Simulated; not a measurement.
The numbers below are computed, except where a source is named.
Question: Ionisation of Cf2+, [Rn] 5f10, to Cf3+, [Rn] 5f9, under several functionals. Scalar-relativistic Kohn-Sham, spin-polarised, spherical densities, point nucleus; open shells are filled with parallel spins first (spin-orbit coupling, left out, can overturn this in heavy ions); a radial shooting solver on a logarithmic mesh with Libxc functionals. The NIST Atomic Spectra Database gives 22.4 eV (semi-empirical). Rank these functionals by the error of their Delta-SCF ionisation energy: XLYP; RPBE; BLYP; LDA (Slater exchange, Perdew-Zunger correlation); B86b exchange with PBE correlation; exchange-only LDA.

Answer: From best to worst: exchange-only LDA 22.523 eV (+0.123); BLYP 23.839 eV (+1.439); XLYP 23.868 eV (+1.468); RPBE 23.920 eV (+1.520); B86b exchange with PBE correlation 24.004 eV (+1.604); LDA (Slater exchange, Perdew-Zunger correlation) 24.400 eV (+2.000). Open shells are spherical and high-spin; term and fine-structure splittings are not resolved. Spin-orbit splitting is averaged out at the scalar-relativistic level.

Run times: 12 timed runs behind this took 0.37 to 0.43 s of wall time each (median 0.4 s), on one thread (processor not recorded).
